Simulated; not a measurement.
Consider the ligand exchange at the Si–C bond: `O[SiH2]C[SiH](O)F` + `N[Si](O)(O)O` → `O[SiH2]N[Si](O)(O)O` + `C[SiH](O)F`.

Calculated with an electronic-structure code (gas phase, PBE0-D4/def2-TZVP geometries, no zero-point term in ΔE). CCSD(T)/CBS adds triple-zeta CCSD(T) − MP2 to the extrapolated MP2 energy (def2 sets, frozen cores). DFT in def2-TZVPP. B3LYP here is the variant with VWN-RPA as its local correlation; programs differ in this. One conformer a species, not always the lowest.

```
             level  ΔE (kcal/mol)  difference from CCSD(T)/CBS
         r2SCAN-D4          -13.3                          0.2
           PBE0-D4          -12.4                          1.1
          B3LYP-D4          -13.8                         -0.3
           ωB97M-V          -13.4                          0.1
            B2PLYP          -14.1                         -0.6
            r2SCAN          -13.3                          0.2
              PBE0          -12.4                          1.1
     HF/def2-TZVPP          -16.3                         -2.8
    MP2/def2-TZVPP          -13.8                         -0.3
SCS-MP2/def2-TZVPP          -14.4                         -0.9
   CCSD/def2-TZVPP          -14.0                         -0.5
CCSD(T)/def2-TZVPP          -13.7                         -0.2
    MP2/def2-QZVPP          -13.8                         -0.3
SCS-MP2/def2-QZVPP          -14.4                         -0.9
      HF/CBS(def2)          -16.6                         -3.1
    CCSD/CBS(def2)          -13.8                         -0.3
       CCSD(T)/CBS          -13.5                            0
```

Largest T1 diagnostic among the species: 0.011.

In def2-TZVPP, CCSD(T) changes the Hartree–Fock value by +2.6 kcal/mol (the triples alone add +0.3 kcal/mol) and MP2 changes it by +2.5 kcal/mol.

CCSD(T)/CBS has its own doubt, a few kJ/mol and more with outer-core shells, so smaller differences from it don't rank the levels.

Wall times of runs on species here (9 to 14 atoms): r2SCAN-D4/def2-TZVPP single point (4 runs), 1.3 to 12 s each on 2 to 4 threads, plus one NVIDIA H100 GPU for 2 of the runs; B97M-V/def2-TZVPP single point (2 runs), 2.1 to 6.5 s each on 2 to 4 threads; MP2/def2-QZVPP single point (4 runs), 6 to 17 s each on 2 to 4 threads, plus one NVIDIA H100 GPU for 2 of the runs; PBE0-D4/def2-TZVP vibrational analysis (2 runs), 44 s to 1.8 min each on 2 to 4 threads. They ran on AMD EPYC 7R13 or AMD EPYC 9R45 (where recorded). Some hosts and some GPUs were shared with other jobs. The program was a development build.
